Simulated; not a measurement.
Start from `C[SiH](N)[GaH2]` and change one atom or group to get `C[SiH](N)[SeH]`.

PBE0-D4/def2-TZVP geometries, multiplicity 1. Each molecule was computed in one conformer, which needn't be the lowest.

Scalar relativity is left out up to krypton. Spin–orbit coupling is left out; it splits and shifts lone-pair levels of the heavy atoms by tenths of an eV.

```tsv
property	`C[SiH](N)[GaH2]`
HOMO–LUMO gap (PBE0/def2-TZVPP) / eV	5.05
LUMO energy (PBE0/def2-TZVPP) / eV	-1.87
HOMO–LUMO gap (PBE/def2-TZVPP) / eV	3.05
HOMO energy (PBE0/def2-TZVPP) / eV	-6.91
HOMO energy (B3LYP/def2-TZVPP) / eV	-6.74
size of the dipole moment (ωB97M-V/def2-TZVPP) / D	1.39
```

(1) What does the change do to each property? (An estimate is asked.)

Answers

(1) The calculation gave: 
| property | `C[SiH](N)[SeH]` | shift |
| --- | --- | --- |
| HOMO–LUMO gap (PBE0/def2-TZVPP) / eV | 7.04 | 1.99 |
| LUMO energy (PBE0/def2-TZVPP) / eV | 0.28 | 2.15 |
| HOMO–LUMO gap (PBE/def2-TZVPP) / eV | 5.02 | 1.97 |
| HOMO energy (PBE0/def2-TZVPP) / eV | -6.76 | 0.15 |
| HOMO energy (B3LYP/def2-TZVPP) / eV | -6.52 | 0.22 |
| size of the dipole moment (ωB97M-V/def2-TZVPP) / D | 2.08 | 0.69 |

With PBE0 the HOMO rises by 0.15 eV and the LUMO rises by 2.15 eV, so the gap widens by about 2.00 eV. PBE moves the HOMO by 0.10 eV and ωB97M-V by 0.09 eV. Dipoles are sizes alone; their direction can turn.

B3LYP here is the variant with VWN-RPA as its local correlation; programs differ in this.

Positive LUMOs are unbound, so they and the gaps depend on the basis.

Wall times of runs on species here (11 to 12 atoms): PBE0-D4/def2-TZVPP single point (2 runs), 3.1 to 4.2 s each; B97M-V/def2-TZVPP single point, 11 s; wB97M-V/def2-TZVPP single point (2 runs), 11 to 16 s each; PBE0-D4/def2-TZVP relaxation (2 runs), 32 to 64 s each; PBE0-D4/def2-TZVP vibrational analysis, 2.8 min. They ran on 4 threads of Arm Neoverse V1 or Arm Neoverse V2. The hosts were shared with other jobs. The program was a development build.
